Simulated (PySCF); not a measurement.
## Telling isomers of C₆H₁₄OSi apart by NMR

All values are calculated (PySCF 2.14.0 with density-fitted response routines): structure optimised with GFN2-xTB, NMR shieldings at PBE0/pcSseg-1/GIAO. No solvent model, one conformer, one averaged value for each set of equivalent atoms, no relativistic terms.

δ = σ(ref) − σ, references computed at the same level: 1H and 13C against TMS. Where no couplings were computed, multiplicities follow the n + 1 count of equivalent neighbours, and m marks all less simple cases (inequivalent or close neighbours, rings, F or P nearby). Shifts are as computed. Against solution values, carbons near 30 ppm lie about +3 ppm off and those near 130 ppm about +5 ppm. Of 1211 compounds with measured shifts, 218 miss one by over three times the rms of a fit or turn the order of signals round; such compounds aren't used in these exercises.

(1) Tabulate the signals of `CC(C)OC1C[SiH2]C1`, `CC(=O)[SiH2]C(C)(C)C` and their relative energies.

(2) What is the quickest way to tell CC(C)OC1C[SiH2]C1 from CC(=O)[SiH2]C(C)(C)C?

Answers

(1) 
| SMILES | carbon types | δC | δH | E rel. (kcal/mol) |
| --- | --- | --- | --- | --- |
| CC(C)OC1C[SiH2]C1 | 2×CH 2×CH2 2×CH3 | 78.8, 78.6, 26.7, 24.7 | 4.45 (m, 1H), 4.27 (m, 1H), 3.93 (m, 1H), 3.52 (sept, 1H), 1.89 (m, 2H), 1.78 (m, 2H), 1.19 (d, 6H) | 12.1 |
| CC(=O)[SiH2]C(C)(C)C | 2×C 4×CH3 | 246.1, 45.0, 29.4, 22.3 | 4.07 (s, 2H), 2.49 (s, 3H), 1.07 (s, 9H) | 0.0 |

Energies are electronic energies at PBE0/pcSseg-1 on these geometries, without zero-point or thermal terms, each for the one conformer computed, which needn't be the lowest.

(2) Both give the same number of carbon signals, but DEPT or the intensities differ. The first has an sp3 CH bonded to O at 78.8 ppm, the second a carbonyl carbon (C) at 246.1 ppm.

Timing: of two timed runs behind this (PBE0/pcSseg-1 NMR shielding; inputs of 22 atoms), the shorter needed 2 min of wall time and the longer 2.7 min, on one thread of Intel Xeon at 2.5 GHz (where recorded). Some hosts were shared, so the times are rough.
